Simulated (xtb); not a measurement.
xtb input (GFN2-xTB):

```bash
xtb mol.xyz --gfn 2 --ohess tight --chrg 0 --uhf 0
```
mol.xyz:
```
2

Au    -0.66692619    -0.61556831    -0.61600100
Cl     0.68423409     0.57998256     0.61578297
```

Output:

```
           -------------------------------------------------
          |                Calculation Setup                |
           -------------------------------------------------

           -------------------------------------------------
          |                 G F N 2 - x T B                 |
           -------------------------------------------------

        Reference                      10.1021/acs.jctc.8b01176
      * Hamiltonian:
        H0-scaling (s, p, d)           1.850000    2.230000    2.230000
        zeta-weighting                 0.500000
      * Dispersion:
        s8                             2.700000
        a1                             0.520000
        a2                             5.000000
        s9                             5.000000
      * Repulsion:
        kExp                           1.500000    1.000000
        rExp                           1.000000
      * Coulomb:
        alpha                          2.000000
        third order                    shell-resolved
        anisotropic                    true
        a3                             3.000000
        a5                             4.000000
        cn-shift                       1.200000
        cn-exp                         4.000000
        max-rad                        5.000000

          ...................................................
          :                      SETUP                      :
          :.................................................:
          :  # basis functions                  20          :
          :  # atomic orbitals                  18          :
          :  # shells                            6          :
          :  # electrons                        18          :
          :  max. iterations                   250          :
          :  Hamiltonian                  GFN2-xTB          :
          :  restarted?                      false          :
          :  GBSA solvation                  false          :
          :  PC potential                    false          :
          :  electronic temp.          300.0000000     K    :
          :  accuracy                    1.0000000          :
          :  -> integral cutoff          0.2500000E+02      :
          :  -> integral neglect         0.1000000E-07      :
          :  -> SCF convergence          0.1000000E-05 Eh   :
          :  -> wf. convergence          0.1000000E-03 e    :
          :  Broyden damping             0.4000000          :
          :  net charge                          0          :
          :  unpaired electrons                  0          :
          ...................................................

 iter      E             dE          RMSdq      gap      omega  full diag
   1     -8.4153882 -0.841539E+01  0.673E+00    3.81       0.0  T
   2     -8.4274134 -0.120252E-01  0.313E+00    3.54       1.0  T
   3     -8.4274541 -0.406391E-04  0.140E+00    3.48       1.0  T
   4     -8.4274818 -0.276888E-04  0.161E-01    3.46       1.0  T
   5     -8.4274939 -0.120958E-04  0.110E-01    3.46       1.0  T
   6     -8.4275000 -0.617442E-05  0.711E-02    3.46       1.0  T
[...]

Topologies differ in total number of bonds
Writing topology from bond orders to xtbtopo.mol

molecular dipole:
                 x           y           z       tot (Debye)
 q only:       -0.839      -0.743      -0.765
   full:       -1.079      -0.954      -0.983       4.433
molecular quadrupole (traceless):
                xx          xy          yy          xz          yz          zz
 q only:       -0.053       0.024       0.063      -0.019       0.039      -0.011
  q+dip:        0.021       0.639       0.021       0.603       0.605      -0.042
   full:        0.087       1.097      -0.025       1.075       1.022      -0.063

           -------------------------------------------------
          |                Geometry Summary                 |
           -------------------------------------------------

      molecular mass/u    :      232.4195064
   center of mass at/Å    :       -0.4719733      -0.4430625      -0.4382665
  moments of inertia/u·Å² :       -0.1788349E-13   0.1502726E+03   0.1502726E+03
rotational constants/cm⁻¹ :       -0.9426364E+15   0.1121803E+00   0.1121803E+00

 * 1 selected distances

     #   Z          #   Z                                           value/Å
     0   0          0   0                                         0.0000000 (max)

 * 0 distinct bonds (by element types)

   Z      Z             #   av. dist./Å        max./Å        min./Å

           -------------------------------------------------
          |               Frequency Printout                |
           -------------------------------------------------
 vibrational frequencies (cm⁻¹)
eigval :        0.00     0.00     0.00     0.00     0.00   291.62
 reduced masses (amu)
   1: 60.09   2: 60.09   3:172.33   4:172.33   5:172.33   6: 60.09
 IR intensities (km·mol⁻¹)
   1:  5.53   2:  5.53   3:  0.00   4:  0.00   5:  0.00   6:  0.55
 Raman intensities (Ä⁴*amu⁻¹)
   1:  0.00   2:  0.00   3:  0.00   4:  0.00   5:  0.00   6:  0.00
 output can be read by thermo (or use thermo option).
 writing <g98.out> molden fake output.
 recommended (thermochemical) frequency scaling factor: 1.0
           -------------------------------------------------
          |             Thermodynamic Functions             |
           -------------------------------------------------

cin symmetry found (for desy threshold:  0.10E+00) used in thermo

          ...................................................
          :                      SETUP                      :
          :.................................................:
          :  # frequencies                           1      :
          :  # imaginary freq.                       0      :
          :  linear?                              true      :
          :  only rotor calc.                    false      :
          :  symmetry                              cin      :
          :  rotational number                       1      :
          :  scaling factor                  1.0000000      :
          :  rotor cutoff                   50.0000000 cm⁻¹ :
          :  imag. cutoff                  -20.0000000 cm⁻¹ :
          :.................................................:

    mode    ω/cm⁻¹     T·S(HO)/kcal·mol⁻¹    T·S(FR)/kcal·mol⁻¹   T·S(vib)
   ------------------------------------------------------------------------
       1    291.62    -0.43664 ( 99.91%)    -0.53397 (  0.09%)    -0.43673
   ------------------------------------------------------------------------

   temp. (K)  partition function   enthalpy   heat capacity  entropy
                                   cal/mol     cal/K/mol   cal/K/mol   J/K/mol
 298.15  VIB   1.32                  270.294      1.689      1.465
         ROT  0.185E+04              592.502      1.987     16.934
         INT  0.245E+04              862.796      3.676     18.399
         TR   0.343E+28             1481.254      4.968     42.213
         TOT                        2344.0496     8.6442    60.6119   253.6003

       T/K    H(0)-H(T)+PV         H(T)/Eh          T*S/Eh         G(T)/Eh
   ------------------------------------------------------------------------
Note: The following floating-point exceptions are signalling: IEEE_UNDERFLOW_FLAG IEEE_DENORMAL
normal termination of xtb
    298.15    0.373548E-02    0.439985E-02    0.287987E-01   -0.243988E-01
   ------------------------------------------------------------------------

         :::::::::::::::::::::::::::::::::::::::::::::::::::::
         ::                  THERMODYNAMIC                  ::
         :::::::::::::::::::::::::::::::::::::::::::::::::::::
         :: total free energy          -8.449868309985 Eh   ::
         ::.................................................::
         :: total energy               -8.425469473996 Eh   ::
         :: zero point energy           0.000664369679 Eh   ::
         :: G(RRHO) w/o ZPVE           -0.025063205668 Eh   ::
         :: G(RRHO) contrib.           -0.024398835989 Eh   ::
         :::::::::::::::::::::::::::::::::::::::::::::::::::::

optimized geometry written to: xtbopt.xyz

           -------------------------------------------------
          | TOTAL ENERGY               -8.425469473996 Eh   |
          | TOTAL ENTHALPY             -8.421069623531 Eh   |
          | TOTAL FREE ENERGY          -8.449868309985 Eh   |
          | GRADIENT NORM               0.000163668940 Eh/α |
          | HOMO-LUMO GAP               3.328419706253 eV   |
           -------------------------------------------------

------------------------------------------------------------------------
------------------------------------------------------------------------
 total:
 SCF:
 ANC optimizer:
 analytical hessian:
```
